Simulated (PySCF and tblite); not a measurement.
The numbers below are computed, except where a source is named.
C₆H₈ClNO, numbered as in [CH3:1][CH:2]([CH3:3])[c:4]1[cH:5][o:6][c:7]([Cl:8])[n:9]1.

Search: ETKDG and KDG, MMFF94s, GFN2-xTB, 60 starts; geometries at GFN2-xTB. Weights use CAM-B3LYP-D3(BJ)/pcSseg-1 (IEF-PCM, tetrahydrofuran) energies plus GFN2-xTB zero-point and thermal terms (modes under about 100 cm⁻¹ blended into free rotors). Symmetry numbers and mirror images are counted. Conformers within 2.5 kcal/mol (GFN2-xTB free energy) were kept, 2 at most. (PySCF 2.14, tblite 0.8.)

Torsions listed: C1–C2–C4–N9.

```csv
conformer,shape,symmetry,dipole D
1,-61°,Cs,2.77
2,118°,Cs,2.88
```

Which of these conformers is the most populated at 298.15 K, and with what share?

Conformer 1, about 86 %.

Give the DFT energies and free energies relative to the lowest, and all weights.


```csv
conformer,shape,E(DFT) kcal/mol,G(298.15 K) kcal/mol,weight %
1,-61°,0.00,0.00,86.0
2,118°,1.57,1.08,14.0
```

How does its share change from 250 K to 350 K?

From 91 % to 80 %; the mixing entropy goes from 0.59 to 0.99 cal/(mol K).

Run time: the calculation behind this (17 atoms in its input) took 91 s (wall time) on one thread of Arm Neoverse V1. The host was shared with other jobs, which can slow a run.
